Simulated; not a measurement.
One change: `[F][Al]([F])[O][SiH3]` becomes `C=[CH][Al]([F])[F]`.

PBE0-D4/def2-TZVP geometries, multiplicity 1. Each molecule was computed in one conformer, which needn't be the lowest.

```tsv
property	`[F][Al]([F])[O][SiH3]`
HOMO energy (PBE/def2-TZVPP) / eV	-7.69
HOMO energy (ωB97M-V/def2-TZVPP) / eV	-11.45
size of the dipole moment (B3LYP/def2-TZVPP) / D	1.28
LUMO energy (PBE/def2-TZVPP) / eV	-2.12
size of the dipole moment (PBE/def2-TZVPP) / D	1.19
LUMO energy (B3LYP/def2-TZVPP) / eV	-1.57
```

**Question.** What does the change do to each property? (Best estimate.)

**Answer.** Computed: 
```tsv
property	`C=[CH][Al]([F])[F]`	shift
HOMO energy (PBE/def2-TZVPP) / eV	-7.46	0.23
HOMO energy (ωB97M-V/def2-TZVPP) / eV	-10.82	0.63
size of the dipole moment (B3LYP/def2-TZVPP) / D	2.37	1.09
LUMO energy (PBE/def2-TZVPP) / eV	-2.29	-0.17
size of the dipole moment (PBE/def2-TZVPP) / D	2.33	1.14
LUMO energy (B3LYP/def2-TZVPP) / eV	-1.59	-0.02
```

With PBE0 the HOMO rises by 0.58 eV and the LUMO falls by 0.13 eV, so the gap narrows by about 0.71 eV. PBE moves the HOMO by 0.23 eV and ωB97M-V by 0.63 eV. Dipoles are sizes alone; their direction can turn.

B3LYP here is the variant with VWN-RPA as its local correlation; programs differ in this.

Positive LUMOs are unbound, so they and the gaps depend on the basis.

Wall times of runs on species here (8 atoms): PBE0-D4/def2-TZVPP single point (2 runs), 3 to 4.8 s each; B97M-V/def2-TZVPP single point (2 runs), 8.5 to 12 s each; wB97M-V/def2-TZVPP single point (2 runs), 10 to 16 s each; PBE0-D4/def2-TZVP relaxation (2 runs), 22 to 29 s each; PBE0-D4/def2-TZVP vibrational analysis (2 runs), 1.9 to 2.2 min each. They ran on 2 threads (processor not recorded). The program was a development build.
